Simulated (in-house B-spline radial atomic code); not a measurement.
At²⁺. Computed with a B-spline radial atomic code. Model: all-electron spherical atom, spin shells full or empty, radial basis limit, no spin-orbit coupling, Breit or QED, empty-state partial waves extrapolated as (l+1/2)^-4, RPA, G0W0 and static COHSEX of the highest shell as one setting changes (uncorrelated shells keep exact exchange).

Empty levels are discrete states of a finite basis, so the steps are uneven.

Without the two-electron picture change, core correlation of heavy ions comes too large.

Given: element At; charge 2; filled core Xe; hamiltonian one-electron scalar X2C; mean-field start PBE0; highest l of empty states 9; nuclear rms radius 5.5391 fm; lowest nl shells left uncorrelated 13; highest mean-field shell 6p up; box radius 17.55 bohr.

Shell: 4f 7 7, 5d 5 5, 6s 1 1, 6p 3 0 (electrons up and down).

| highest empty level kept (hartree) | RPA correlation energy (hartree) | G0W0 level (eV) | G0W0 minus most complete (meV) | COHSEX level (eV) | linearised minus solved G0W0 (meV) |
| --- | --- | --- | --- | --- | --- |
| 3 | -0.11824 | -28.586 | 170.6 | -29.685 | -8.2 |
| 6 | ? | ? | ? | ? | ? |
| 10.5 | -0.13405 | -28.732 | 24.6 | -30.066 | -9 |
| 18 | ? | ? | ? | ? | ? |
| 30 | -0.13667 | -28.755 | 1.9 | -30.123 | -9.2 |
| 54 | -0.13681 | -28.756 | 0.7 | -30.127 | -9.2 |
| 90 | -0.13686 | -28.756 | 0.2 | -30.13 | -9.2 |
| 180 | -0.13688 | -28.757 | 0.1 | -30.13 | -9.2 |
| 360 | -0.13689 | -28.757 | 0 | -30.131 | -9.2 |
| 750 | -0.13689 | -28.757 | 0 | -30.131 | -9.2 |
| 1800 | -0.13689 | -28.757 | 0 | -30.131 | -9.2 |
| 6000 | -0.13689 | -28.757 | 0 | -30.131 | -9.2 |

What follows for highest empty level kept = 18?

RPA correlation energy -0.13599 hartree; G0W0 level -28.749 eV; G0W0 minus most complete 7.3 meV; COHSEX level -30.11 eV; linearised minus solved G0W0 -9.1 meV.

What follows for highest empty level kept = 6?

RPA correlation energy -0.12923 hartree; G0W0 level -28.686 eV; G0W0 minus most complete 70.2 meV; COHSEX level -29.953 eV; linearised minus solved G0W0 -8.8 meV.

Cost: 12 timed runs behind this needed 0.7 to 0.9 s of wall time each (median 0.8 s), on one thread of Intel Xeon 6975P-C (Granite Rapids). The hosts were shared with other jobs, which can slow a run.
